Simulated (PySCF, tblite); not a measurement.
Isomers of C6H15NSi2. All values are computed: GFN2-xTB (tblite) harmonic vibrations without scaling, gas phase. The method is semi-empirical: single wavenumbers can be off by several per cent or more. Modes of hydrogen on silicon can be 10 to 20 % off. One conformer each.

Electronic energies: PBE0/pcSseg-1 single points on the GFN2-xTB geometries (PySCF, gas phase).

```json
{"SMILES": "CC(C)N[Si@@H]1C=CC[SiH2]1", "electronic energy, lowest = 0 (kcal/mol)": "24.4"}
{"SMILES": "CC(C)[SiH2]C[SiH2]CC#N", "electronic energy, lowest = 0 (kcal/mol)": "27.1"}
{"SMILES": "CCCN[Si@H]1C=CC[SiH2]1", "electronic energy, lowest = 0 (kcal/mol)": "26.2"}
{"SMILES": "[SiH3]C[C@@]1(N2CC2)CC[SiH2]1", "electronic energy, lowest = 0 (kcal/mol)": "84.3"}
{"SMILES": "C/C=C/[Si@@H]1C[C@@H](C)[SiH2]N1", "electronic energy, lowest = 0 (kcal/mol)": "0.0"}
{"SMILES": "CNC[C@@H]1C[SiH2]C=C1[SiH3]", "electronic energy, lowest = 0 (kcal/mol)": "51.3"}
```

Question: How do GFN2-xTB zero-point energies change the relative energies?

Answer: 
```
                          SMILES  ZPE (kcal/mol)  of it from modes above 1550 cm⁻¹  electronic (kcal/mol)  with ZPE, lowest = 0 (kcal/mol)  lowest mode (cm⁻¹)  rings
C/C=C/[Si@@H]1C[C@@H](C)[SiH2]N1           121.0                              64.0                    0.0                              0.0                  32      1
       CC(C)N[Si@@H]1C=CC[SiH2]1           121.1                              63.8                   24.4                             24.6                  33      1
          CCCN[Si@H]1C=CC[SiH2]1           121.3                              63.5                   26.2                             26.5                  25      1
          CC(C)[SiH2]C[SiH2]CC#N           118.1                              63.2                   27.1                             24.2                  11      0
     CNC[C@@H]1C[SiH2]C=C1[SiH3]           119.1                              61.0                   51.3                             49.5                  60      1
   [SiH3]C[C@@]1(N2CC2)CC[SiH2]1           118.3                              59.0                   84.3                             81.6                  57      2
```

The zero-point energies span 3.2 kcal/mol, from `CC(C)[SiH2]C[SiH2]CC#N` to `CCCN[Si@H]1C=CC[SiH2]1`. The lowest isomer stays, but the order above it changes.

Question: And how do the electronic energies of GFN2-xTB itself compare?

Answer: `C/C=C/[Si@@H]1C[C@@H](C)[SiH2]N1` 0.0; `CC(C)N[Si@@H]1C=CC[SiH2]1` 18.3; `CCCN[Si@H]1C=CC[SiH2]1` 21.9; `CC(C)[SiH2]C[SiH2]CC#N` 35.1; `CNC[C@@H]1C[SiH2]C=C1[SiH3]` 28.8; `[SiH3]C[C@@]1(N2CC2)CC[SiH2]1` 38.6 kcal/mol, lowest = 0. Against the energies above, taken from the same isomer `C/C=C/[Si@@H]1C[C@@H](C)[SiH2]N1`, the largest difference is 45.7 kcal/mol.

Question: What do entropy and thermal enthalpy add at 298.15 K and 1 bar (rigid rotor, harmonic oscillator, one conformer each)?

Answer: 
| SMILES | point group | symmetry number | S (cal/(mol K)) | H − H(0) (kcal/mol) | ZPE + H − H(0) − TS (kcal/mol) |
| --- | --- | --- | --- | --- | --- |
| C/C=C/[Si@@H]1C[C@@H](C)[SiH2]N1 | C1 | 1 | 112.1 | 8.69 | 96.2 |
| CC(C)N[Si@@H]1C=CC[SiH2]1 | C1 | 1 | 112.0 | 8.60 | 96.3 |
| CNC[C@@H]1C[SiH2]C=C1[SiH3] | C1 | 1 | 104.6 | 7.99 | 95.9 |
| [SiH3]C[C@@]1(N2CC2)CC[SiH2]1 | C1 | 1 | 105.7 | 8.03 | 94.8 |

Not tabulated: `CCCN[Si@H]1C=CC[SiH2]1` (lowest mode only 25 cm⁻¹); `CC(C)[SiH2]C[SiH2]CC#N` (lowest mode only 11 cm⁻¹).

Wall times with 24 atoms in the input: PBE0/pcSseg-1 NMR shielding in PySCF (6 runs), 58 s to 2 min each. They ran on one thread of various AMD EPYC and Arm Neoverse processors. The times give a sense of scale. The hosts were shared, so the times are rough.
